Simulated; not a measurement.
`C[O][Al]([SH])[SH]` + HBr → `C[O][Al]([SH])[Br]` + H₂S  (ligand exchange at the Al–S bond)

Isolated molecules relaxed with PBE0-D4/def2-TZVP; ΔE leaves out vibrations. CCSD(T)/CBS is the MP2 limit (def2-TZVPP, def2-QZVPP) plus CCSD(T) − MP2 in def2-TZVPP, frozen cores. This one scheme is used for every species. DFT in def2-TZVPP. B3LYP here is the variant with VWN-RPA as its local correlation; programs differ in this. For Br outer-core shells are correlated without core-valence functions, which leaves a few kJ/mol of doubt a bond. Scalar relativity is left out up to krypton. One conformer a species, not always the lowest.

| level | ΔE (kJ/mol) | difference from CCSD(T)/CBS |
| --- | --- | --- |
| PBE-D4 | -46.2 | 7.0 |
| r2SCAN-D4 | -50.5 | 2.7 |
| B3LYP-D4 | -51.0 | 2.2 |
| ωB97X-V | -52.1 | 1.1 |
| B2PLYP | -52.8 | 0.4 |
| PBE0 | -50.1 | 3.1 |
| B3LYP | -52.1 | 1.1 |
| CCSD(T)/def2-TZVPP | -51.5 | 1.7 |
| MP2/CBS(def2) | -54.8 | -1.6 |
| CCSD/CBS(def2) | -54.9 | -1.7 |
| CCSD(T)/CBS | -53.2 | 0 |

Largest T1 diagnostic among the species: 0.012.

In def2-TZVPP, CCSD(T) changes the Hartree–Fock value by +10.6 kJ/mol (the triples alone add +1.7 kJ/mol) and MP2 changes it by +9.0 kJ/mol. From PBE to PBE0 (25 % exact exchange), in def2-TZVPP and without D4, ΔE moves by −3.1 kJ/mol.

CCSD(T)/CBS has its own doubt, a few kJ/mol and more with outer-core shells, so smaller differences from it don't rank the levels.

Wall-clock times of runs on species here (2 to 10 atoms): PBE-D4/def2-TZVPP single point (4 runs), 0.2 to 3.8 s each on 2 to 4 threads; PBE0-D4/def2-TZVP relaxation (4 runs), 0.6 to 45 s each on 2 to 4 threads, plus one NVIDIA H100 GPU for one of the runs. The processor was AMD EPYC 7R13 (where recorded). Some hosts and some GPUs were shared, so the times are rough. The program was a development build.
